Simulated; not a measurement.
These are the eigenvalues of the occupied orbitals of an atom or ion with whole-number occupations (eV). All-electron calculation, scalar-relativistic Kohn-Sham, BLYP, spin-polarised, spherical densities, point nucleus. Program: a radial shooting solver on a logarithmic mesh with Libxc functionals.

orbital  eigenvalue
1s up     -110809.9
1s down   -110808.1
2s up     -23376.95
2s down   -23375.83
2p up     -20206.67
2p down   -20205.60
3s up     -8336.064
3s down   -8334.161
3p up     -7438.064
3p down   -7436.014
3d up     -6662.101
3d down   -6660.321
4s up     -4163.761

Which element is it, and in what charge state? The configuration may be excited. Open shells, if any, are filled with parallel spins first.

Answer. Z = 89, actinium, charge +60: Ac60+ in [Ar] 3d10 4s1. The list shows which subshells hold electrons but not how many an open one holds; the 1s level, -4072.2 hartree, gives Z - s = 90.2 by -(Z - s)^2/2, which with screening and relativity narrows Z to a few neighbours, and the depths of the outer levels then fix element, charge and occupations together.

The run behind this needed 0.26 s of wall time on one thread (processor not recorded).
